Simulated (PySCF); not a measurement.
These 3 structures share the formula C3H10O2Si. Method used: PBE0-D3(BJ)/def2-SVP geometry optimisation, gas phase in PySCF. One conformer each; no zero-point energy, no entropy. No frequencies were run at this level. Point groups hold within 0.08 Å.

Task: Order them by energy at this level, lowest first, and give relative energies in kJ/mol.
A. `[CH3:1][CH:2]([CH3:3])[O:4][SiH2:5][OH:6]` with C1–C2–O4–Si5 -152°, C2–O4–Si5–O6 142°, O4–Si5–O6–H -52°
B. `[CH3:1][O:2][SiH:3]([CH3:4])[O:5][CH3:6]` with C1–O2–Si3–C4 -179°, O2–Si3–O5–C6 64°
C. `[CH3:1][CH2:2][O:3][Si@@H:4]([CH3:5])[OH:6]` with C1–C2–O3–Si4 173°, C2–O3–Si4–C5 73°, O3–Si4–O6–H 52°

Result: C (0.0), A (34.7), B (55.8).

As drawn, the lowest has an O–H bond, which the highest lacks.

```tsv
SMILES	E (Eh)	E rel (kJ/mol)	dipole (D)	point group	A, B, C (MHz)
CCO[Si@@H](C)O	-559.65547	0.0	1.31	C1	5270, 1506, 1274
CC(C)O[SiH2]O	-559.64224	34.7	2.11	C1	5947, 1475, 1254
CO[SiH](C)OC	-559.63420	55.8	0.89	C1	3238, 2384, 1639
```

Time and hardware: 3 timed runs behind this (PBE0-D3(BJ)/def2-SVP geometry optimisation; inputs of 16 atoms) took 60 to 80 s of wall time each, on one thread (processor not recorded).
